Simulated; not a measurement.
Reading a saddle point

A first-order saddle point of C$_{2}$H$_{9}$AlO, closed shell, PBE0-D4/def2-TZVP, with one imaginary mode of 1323i cm⁻¹:

Al1  (0.223, -0.511, 0.253)
C2  (0.527, 1.508, -0.341)
C3  (-1.539, -1.130, -0.258)
O4  (1.610, -1.473, 0.051)
H5  (0.378, 0.952, 1.030)
H6  (0.211, 0.279, 1.828)
H7  (-0.408, 2.027, -0.558)
H8  (0.949, 1.146, -1.290)
H9  (1.254, 2.227, 0.044)
H10  (-1.746, -2.125, 0.144)
H11  (-2.319, -0.454, 0.101)
H12  (-1.630, -1.193, -1.347)
H13  (2.491, -1.253, 0.344)
(Å)

Basis: def2-TZVPP and def2-QZVPP; cores frozen in the correlated methods. Extrapolation: Hartree–Fock as exp(−7.88 √X), correlation as X^−2.97.

Q: Which contacts change along the imaginary mode, and what lies on either side? (Judge from chemistry; the calculation decides.)

A: By the calculation: The step is C₂H₇AlO ([CH3][Al]([CH3])[OH]) + H₂ → CH₅AlO ([CH3][AlH][OH]) + CH₄, with the molecules in contact on both sides. Shortening one way: Al1–H6, C2–H5; lengthening the same way: Al1–C2, H5–H6.
```tsv
pair	one side (Å)	saddle (Å)	other side (Å)
Al1–H6	2.53	1.76	1.59
C2–H5	3.16	1.49	1.09
Al1–C2	1.95	2.13	3.04
H5–H6	0.75	1.06	2.67
```

Q: Which side is lower, and how far does the saddle lie above each? (An estimate is asked for; the value comes from the calculation.)

A: Computed: The side with Al1–H6, C2–H5 short is lower by 27.3 kJ/mol; the saddle lies 163.7 kJ/mol above it and 136.4 kJ/mol above the other (CCSD(T) at an estimated basis limit (MP2 extrapolated from triple and quadruple zeta, plus CCSD(T) − MP2 in triple zeta); electronic energies).

No T1 diagnostic of these runs exceeds 0.011.

Labels in which every atom is bracketed show which atoms are joined, not bond orders.

For scale, one of the runs: CCSD(T)/def2-TZVPP, 261 basis functions, launched by `dft run in.yaml --threads 3 --pin off --events-out ev --progress --plain --max-ram 6092MiB`. The run took 3.3 min on 3 CPU threads of an Intel Xeon (shared host), with 2.5 GiB of host memory at its peak.
